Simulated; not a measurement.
Computed with an electronic-structure code on PBE0-D4/def2-TZVP structures; ΔE is electronic, products minus reactants. CBS: MP2 limit from def2 TZ/QZ plus the TZ coupled-cluster correction, frozen cores. Functionals use def2-TZVPP. B3LYP here is the variant with VWN-RPA as its local correlation; programs differ in this. One conformer a species, not always the lowest.

Reaction (cleavage of the Si–B bond): `OB([SiH3])C(F)Cl` + `OBN[SiH3]` → `OBN([SiH3])[SiH3]` + `OBC(F)Cl`

```
             level  ΔE (kcal/mol)  difference from CCSD(T)/CBS
            PBE-D4          -14.4                          4.8
         r2SCAN-D4          -17.3                          1.9
           PBE0-D4          -16.1                          3.1
          B3LYP-D4          -17.9                          1.3
           ωB97X-V          -18.0                          1.2
           ωB97M-V          -19.1                          0.1
            B2PLYP          -18.7                          0.5
               PBE          -13.9                          5.3
            r2SCAN          -17.1                          2.1
              PBE0          -15.6                          3.6
             B3LYP          -16.9                          2.3
     HF/def2-TZVPP          -20.7                         -1.5
    MP2/def2-TZVPP          -20.9                         -1.7
SCS-MP2/def2-TZVPP          -20.9                         -1.7
   CCSD/def2-TZVPP          -19.1                          0.1
CCSD(T)/def2-TZVPP          -18.9                          0.3
     HF/def2-QZVPP          -21.1                         -1.9
    MP2/def2-QZVPP          -21.2                         -2.0
SCS-MP2/def2-QZVPP          -21.1                         -1.9
      HF/CBS(def2)          -21.2                         -2.0
     MP2/CBS(def2)          -21.1                         -1.9
    CCSD/CBS(def2)          -19.3                         -0.1
       CCSD(T)/CBS          -19.2                            0
```

Largest T1 diagnostic among the species: 0.013.

The D4 term adds −0.9 kcal/mol with B3LYP and −0.5 kcal/mol with PBE0; it sums over pairs of atoms, weighted by their polarisabilities, and B3LYP, whose exchange is more repulsive, gets the larger term. From PBE to PBE0 (25 % exact exchange), in def2-TZVPP and without D4, ΔE moves by −1.8 kcal/mol.

CCSD(T)/CBS has its own doubt, a few kJ/mol and more with outer-core shells, so smaller differences from it don't rank the levels.

Wall times of runs on species here (8 to 13 atoms): PBE-D4/def2-TZVPP single point (4 runs), 1.6 to 3.6 s each on 2 to 4 threads; B3LYP-D4/def2-TZVPP single point (4 runs), 3 to 7 s each on 2 to 4 threads; B97M-V/def2-TZVPP single point (2 runs), 4.9 to 12 s each on 2 threads; wB97M-V/def2-TZVPP single point (4 runs), 8 to 17 s each on 2 to 4 threads; PBE0-D4/def2-TZVP relaxation (4 runs), 14 to 48 s each on 2 to 4 threads; CCSD(T)/def2-TZVPP single point (4 runs), 34 s to 4.5 min each on 2 to 4 threads. They ran on various Arm Neoverse and Intel Xeon processors. The hosts were shared with other jobs. The program was a development build.
